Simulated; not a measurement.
Basis sets compared for Cu(amdMe)(CNtBu) (C9H18CuN3). The state is a singlet with charge 0. Geometry PBE-D4/def2-SVP. The program on 2 threads of AMD EPYC 7R13 on a shared host and a share (18 GiB) of an NVIDIA H100 80GB HBM3; times are rough, and most runs start from earlier orbitals.

```xyz
31

Cu    0.262   -0.607   -0.564
N     1.609   -1.131   -2.012
C     2.780   -0.751   -2.750
C     0.971   -2.292   -2.199
C     1.411   -3.336   -3.199
N    -0.085   -2.445   -1.391
C    -0.909   -3.619   -1.395
H     3.635   -1.465   -2.645
H     3.145    0.231   -2.387
H     2.605   -0.632   -3.851
H     2.104   -4.061   -2.720
H     1.947   -2.883   -4.055
H     0.550   -3.914   -3.587
H    -1.694   -3.524   -0.617
H    -0.354   -4.565   -1.171
H    -1.446   -3.794   -2.363
C    -0.264    0.631    0.617
N    -0.616    1.455    1.399
C    -1.045    2.453    2.334
C    -2.581    2.380    2.453
C    -0.381    2.152    3.693
C    -0.606    3.835    1.809
H    -2.899    1.381    2.811
H    -2.939    3.143    3.172
H    -3.059    2.569    1.472
H    -0.695    2.910    4.438
H     0.723    2.181    3.605
H    -0.677    1.151    4.062
H    -1.060    4.040    0.820
H     0.496    3.881    1.703
H    -0.926    4.625    2.516
```

Single mean-field runs in def2-TZVP are fitted with def2-universal-jkfit.

Binding counts from free atoms (Cu doublet, N quartet, C triplet, H doublet) in the same basis, without a counterpoise term.

```csv
level,functions,energy (Eh),HOMO (eV),LUMO (eV),binding per atom (eV),wall time
PBE-D4/def2-SVP,289,-2157.0827,-3.42,-1.07,4.36,4 s
PBE0-D4/def2-SVP,289,-2157.1331,-4.48,-0.14,4.26,5.5 s
```

Task: Estimate the rows for PBE-D4/def2-TZVP (with forces), PBE0-D4/def2-TZVP (with forces).

Result: 
```
                          level  functions  energy (Eh)  HOMO (eV)  LUMO (eV)  binding per atom (eV)  wall time
 PBE-D4/def2-TZVP (with forces)        525   -2157.8921      -3.64      -1.29                   4.30       11 s
PBE0-D4/def2-TZVP (with forces)        525   -2157.9244      -4.66      -0.34                   4.20       11 s
```
